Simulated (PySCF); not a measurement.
C₆ coefficients of unlike pairs at revPBE

Calculated with PySCF 2.14 from the dipole response of each species, C₆(A,B) = (3/π) ∫ α_A(iu) α_B(iu) du, in atomic units, from isotropic polarisabilities. For ions this is the dispersion term alone; charge-induced terms of lower order in 1/R come first.

```tsv
species	configuration	basis	relativity	α (bohr³)	C₆ (like pair)
Ne	[Ne] (1S)	aug-cc-pVDZ (4s3p2d)	none	2.156	4.845
Ne(3+)	[He] 2s2 2p3 (4S)	aug-cc-pVQZ with one added diffuse shell each of s, p, d, f, g type (7s6p5d4f3g)	none	0.6935	0.6153
N	[He] 2s2 2p3 (4S)	dyall-av2z (11s7p2d)	none	7.487	25.45
Rn(2+)	[Xe] 4f14 5d10 6s2 6p4 (3P)	aug-cc-pVQZ-PP with one added diffuse shell each of s, p, d, f, g type with ECP60MDF (8s8p6d4f3g)	core potential	15.54	131.1
```

(1) Estimate C₆ for Rn(2+) with Ne.

No spin-orbit coupling is included, so Rn(2+), close to jj coupling, stand for model states.

The other pairs:

```csv
pair,C₆
"N, Ne(3+)",3.506
"Rn(2+), Ne(3+)",8.259
"N, Ne",10.27
"Ne(3+), Ne",1.715
"Rn(2+), N",57.56
```

## Answers

(1) The integral gives 23.98. The combination rule 2 C_A C_B / (C_A α_B/α_A + C_B α_A/α_B) gives 23.92 and the geometric mean 25.21.
